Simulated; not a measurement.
Results of a calculation; reference values are marked as such.
The curium ion Cm18+, 78 electrons, occupied as [Xe] 4f14 5d10. Code: a radial shooting solver on a logarithmic mesh with Libxc functionals. Model: scalar-relativistic Kohn-Sham, PBE, spin-unpolarised, spherical densities, finite nucleus; Fermi nuclear charge, rms radius 5.8153 fm.

Unscreened Slater integrals over Kohn-Sham orbitals (eV). Empty in this configuration: 6s.

integral,value
"F0(5d,5d)",32.392
"F2(5d,5d)",17.291
"F4(5d,5d)",11.907
"F0(5d,5p)",34.109
"F2(5d,5p)",18.054
"G1(5d,5p)",22.647
"G3(5d,5p)",14.399
"F0(5d,5s)",35.531
"G2(5d,5s)",16.100
"F0(5d,4f)",40.644
"F2(5d,4f)",11.646
"F4(5d,4f)",5.7835
"G1(5d,4f)",3.3065
"G3(5d,4f)",3.5222
"G5(5d,4f)",2.9660
"F0(5d,6s)",24.949
"G2(5d,6s)",4.3636
"F0(5p,5p)",36.244
"F2(5p,5p)",19.596
"F0(5p,5s)",38.072
"G1(5p,5s)",25.162
"F0(5p,4f)",44.501
"F2(5p,4f)",14.161
"G2(5p,4f)",4.3073
"G4(5p,4f)",4.0021
"F0(5p,6s)",25.588
"G1(5p,6s)",2.6858
"F0(5s,5s)",40.359
"F0(5s,4f)",48.566
"G3(5s,4f)",5.6143
"F0(5s,6s)",26.136
"G0(5s,6s)",1.6852
"F0(4f,4f)",75.829
"F2(4f,4f)",39.376
"F4(4f,4f)",25.493
"F6(4f,4f)",18.585
"F0(4f,6s)",28.425
"G3(4f,6s)",1.2907
"F0(6s,6s)",21.761

Cost: the run behind this needed 12 s of wall time on one thread (processor not recorded).
